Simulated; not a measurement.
```yaml
crystal:
  periodic: [false, false, false]
  atoms:
    - {symbol: Nb, position_ang: [0.113424, -1.035440, 1.422288]}
    - {symbol: N, position_ang: [1.495909, 0.368718, 1.990300]}
    - {symbol: N, position_ang: [-0.854197, -2.360576, 0.192215]}
    - {symbol: N, position_ang: [1.119606, -2.497671, 2.327509]}
    - {symbol: N, position_ang: [-1.232305, -0.829512, 2.866800]}
    - {symbol: N, position_ang: [-1.146532, 0.645696, 0.518175]}
    - {symbol: Nb, position_ang: [-0.114547, 1.036822, -1.423285]}
    - {symbol: N, position_ang: [-1.121563, 2.498990, -2.327310]}
    - {symbol: N, position_ang: [1.231622, 0.832397, -2.867575]}
    - {symbol: N, position_ang: [-1.494448, -0.370139, -1.990775]}
    - {symbol: N, position_ang: [0.854991, 2.359253, -0.191658]}
    - {symbol: N, position_ang: [1.145347, -0.644728, -0.519456]}
    - {symbol: H, position_ang: [2.363314, 0.654676, 1.536242]}
    - {symbol: H, position_ang: [1.400926, 0.895424, 2.861522]}
    - {symbol: H, position_ang: [-0.567917, -2.749428, -0.706143]}
    - {symbol: H, position_ang: [-1.755924, -2.770120, 0.446368]}
    - {symbol: H, position_ang: [0.924121, -3.495559, 2.242190]}
    - {symbol: H, position_ang: [1.891889, -2.371343, 2.982420]}
    - {symbol: H, position_ang: [-1.223778, -1.396709, 3.715722]}
    - {symbol: H, position_ang: [-2.018784, -0.182365, 2.911237]}
    - {symbol: H, position_ang: [-2.124772, 0.373262, 0.394196]}
    - {symbol: H, position_ang: [-1.177559, 1.472828, 1.119385]}
    - {symbol: H, position_ang: [-0.926795, 3.496972, -2.241327]}
    - {symbol: H, position_ang: [-1.894136, 2.372607, -2.981885]}
    - {symbol: H, position_ang: [2.018594, 0.185857, -2.912075]}
    - {symbol: H, position_ang: [1.223171, 1.400222, -3.716092]}
    - {symbol: H, position_ang: [-2.359512, -0.660448, -1.534850]}
    - {symbol: H, position_ang: [-1.397886, -0.897639, -2.861276]}
    - {symbol: H, position_ang: [0.571202, 2.744111, 0.709320]}
    - {symbol: H, position_ang: [1.757211, 2.767891, -0.445400]}
    - {symbol: H, position_ang: [2.123643, -0.372352, -0.395889]}
    - {symbol: H, position_ang: [1.175674, -1.471677, -1.120902]}
basis:
  gaussian: {orbitals: def2-TZVP, initial_orbitals: start.molden}
total_charge: 1
magnetization: {spin_polarized: true, initial_magnetization: 1}
hamiltonian: {xc: pbe0, dispersion: d4}
scf: {omitted_lower_state_checks: [starts]}
output: {orbitals: {seedname: orbitals}}
```

The file start.molden holds the orbitals of an earlier run on this structure, at another level or in another basis.

```sh
$ dft run in.yaml --threads 4 --pin off --events-out ev --progress --plain --max-ram 6963MiB
```

Question: Does this run fit into the memory that it is given?

Answer: No. It has 510 basis functions, and the program plans for 9 GiB where 7 GiB are given.

The PBE0-D4/def2-TZVP single point behind this (32 atoms in its input) lasted 11 s of wall time on 4 threads of Intel Xeon Platinum 8488C. The host was shared, so the time is rough. The program was a development build.
